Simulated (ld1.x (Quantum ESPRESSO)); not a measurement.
**LDA (PZ) ultrasoft dataset for silicon (Si), non-relativistic all-electron reference.**

ld1.x (Quantum ESPRESSO) 7.5 was run on this input:

```
&input
   title='Si', zed=14., rel=0, dft='PZ', iswitch=3,
   config='[Ne] 3s2 3p2 3d-2',
   nld=3, rlderiv=2.25, eminld=-3.0, emaxld=5.0, deld=0.02
 /
 &inputp
   pseudotype=3, tm=.true., lloc=-1, rcloc=1.95,
   nlcc=.false.,
   which_augfun='PSQ', rmatch_augfun_nc=.true.,
   file_pseudopw='Si.UPF', file_wfcaegen='ae.wfc', file_wfcncgen='nc.wfc', file_beta='beta', file_chi='chi', file_wfcusgen='us.wfc'
 /
6
3S  1  0   2.00   0.00  1.50  2.05  0.0
3S  1  0   0.00   4.60  1.50  2.05  0.0
3P  2  1   2.00   0.00  1.50  1.95  0.0
3P  2  1   0.00   1.70  1.50  1.95  0.0
3D  3  2  -2.00   0.25  1.50  1.85  0.0
3D  3  2  -2.00   1.65  1.50  1.85  0.0
 &test
   configts(1)='3s2 3p2'
 /
```

Command:

```bash
ld1.x < Si.in > Si.out
```

Resulting log (shortened: banner, matrices, multipoles, cross overlaps and the repeated all-electron block are left out):

```
Program LD1 v.7.5
     --------------------------- All-electron run ----------------------------

     Si

     atomic number is 14.00
     dft =PZ   lsd =0 sic =0 latt =0  beta=0.20 tr2=1.0E-14
     Exchange-correlation= PZ
                           (   1   1   0   0   0   0   0)
     mesh =1141 r(mesh) = 100.57892 a.u. xmin = -7.00 dx = 0.01250
     1 Ry =  13.60569312 eV

     n l     nl                  e(Ry)          e(Ha)          e(eV)
     1 0     1S 1( 2.00)      -130.3691       -65.1846     -1773.7622
     2 0     2S 1( 2.00)       -10.1489        -5.0745      -138.0832
     2 1     2P 1( 6.00)        -7.0288        -3.5144       -95.6312
     3 0     3S 1( 2.00)        -0.7966        -0.3983       -10.8387
     3 1     3P 1( 2.00)        -0.3071        -0.1535        -4.1777

     final scf error:  6.5E-15 reached in  24 iterations

     Etot =    -576.383950 Ry,    -288.191975 Ha,   -7842.103143 eV

     Ekin =     574.976540 Ry,     287.488270 Ha,    7822.954351 eV
     Encl =   -1375.797060 Ry,    -687.898530 Ha,  -18718.672602 eV
     Eh   =     263.529993 Ry,     131.764997 Ha,    3585.508218 eV
     Exc  =     -39.093423 Ry,     -19.546711 Ha,    -531.893110 eV

     normalization and overlap integrals

     s(1S/1S) =  1.000000  <r> =   0.1120  <r2> =    0.0169  r(max) =   0.0732
     s(2S/2S) =  1.000000  <r> =   0.5725  <r2> =    0.3920  r(max) =   0.4600
     s(2P/2P) =  1.000000  <r> =   0.5392  <r2> =    0.3673  r(max) =   0.3861
     s(3S/3S) =  1.000000  <r> =   2.1633  <r2> =    5.4669  r(max) =   1.7744
     s(3P/3P) =  1.000000  <r> =   2.7921  <r2> =    9.3968  r(max) =   2.1403

     ------------------------ End of All-electron run ------------------------

     --------------------- Generating US pseudopotential ---------------------

      Generating local potential from pseudized AE potential:
      Matching radius rcloc =   1.9500

      Local pseudo, rcloc= 1.937 Estimated cut-off energy=     6.44 Ry
      Wfc-us  3S rcutus= 2.036  Estimated cut-off energy=    11.16 Ry
      Wfc-us  3S rcutus= 2.036  Estimated cut-off energy=    25.95 Ry
      Wfc-us  3P rcutus= 1.937  Estimated cut-off energy=    19.65 Ry
      Wfc-us  3P rcutus= 1.937  Estimated cut-off energy=    24.40 Ry
      Wfc-us  3D rcutus= 1.842  Estimated cut-off energy=    31.28 Ry
      Wfc-us  3D rcutus= 1.842  Estimated cut-off energy=    33.72 Ry

     Q pseudized with Bessel functions
     Expected ecutrho=     169.1914 due to l1=  2   l2=  2

     ------------------- End of pseudopotential generation -------------------

     Computing logarithmic derivative in   2.23605
     Computing logarithmic derivative in   2.23605
     Computing the partial wave expansion
     R is outside the sphere for l=    0 j= 0.00
     R is outside the sphere for l=    0 j= 0.00
     R is outside the sphere for l=    1 j= 0.00
     R is outside the sphere for l=    1 j= 0.00
     R is outside the sphere for l=    2 j= 0.00
     R is outside the sphere for l=    2 j= 0.00

     ---------------------- Testing the pseudopotential ----------------------

     Si

     atomic number is 14.00   valence charge is  4.00
     dft =PZ   lsd =0 sic =0 latt =0  beta=0.20 tr2=1.0E-14
     mesh =1141 r(mesh) = 100.57892 xmin = -7.00 dx = 0.01250

     n l     nl             e AE (Ry)        e PS (Ry)    De AE-PS (Ry)
     1 0     3S   1( 2.00)       -0.79663       -0.79663        0.00000
     2 1     3P   1( 2.00)       -0.30705       -0.30705        0.00000

     eps = 2.1E-26  iter =  1

     Etot =    -576.383950 Ry,    -288.191975 Ha,   -7842.103143 eV
     Etotps =    -7.497694 Ry,      -3.748847 Ha,    -102.011328 eV

     Ekin =       2.749148 Ry,       1.374574 Ha,      37.404058 eV
     Encl =     -15.310126 Ry,      -7.655063 Ha,    -208.304870 eV
     Ehrt =       5.873983 Ry,       2.936992 Ha,      79.919612 eV
     Ecxc =      -1.927283 Ry,      -0.963642 Ha,     -26.222025 eV
     Epseu=       1.116584 Ry,       0.558292 Ha,      15.191897 eV

     ---------------------- End of pseudopotential test ----------------------
```

Generation and configuration tests took about 0.66 s on one core of a shared server CPU.
